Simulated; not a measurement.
The astatine ion At11+, configuration [Xe] 4f14 5d6. All-electron calculation, scalar-relativistic Kohn-Sham, BLYP, spin-polarised, spherical densities, finite nucleus; open shells are filled with parallel spins first (spin-orbit coupling, left out, can overturn this in heavy ions); Fermi nuclear charge, rms radius 5.5391 fm. Program: a radial shooting solver on a logarithmic mesh with Libxc functionals.

Unscreened Slater integrals over Kohn-Sham orbitals (cm^-1). They are taken over the spin-up orbitals.

\begin{tabular}{lr}
integral & value \\ \hline
F0(5d,5d) & 195680 \\
F2(5d,5d) & 105050 \\
F4(5d,5d) & 71859 \\
F0(5d,5p) & 209560 \\
F2(5d,5p) & 110450 \\
G1(5d,5p) & 137160 \\
G3(5d,5p) & 86831 \\
F0(5d,5s) & 217800 \\
G2(5d,5s) & 96691 \\
F0(5p,5p) & 228050 \\
F2(5p,5p) & 123890 \\
F0(5p,5s) & 239680 \\
G1(5p,5s) & 160930 \\
F0(5s,5s) & 254160 \\
\end{tabular}

Derived for the open shells (J is the average intra-shell exchange parameter used in DFT+U). 5d: Racah B = F2/49 - 5 F4/441 = 1329 cm^-1, C = 35 F4/441 = 5703 cm^-1, C/B = 4.29, F4/F2 = 0.684, J = (F2 + F4)/14 = 12640 cm^-1.

Time and hardware: the run behind this took 0.28 s of wall time on one thread (processor not recorded).
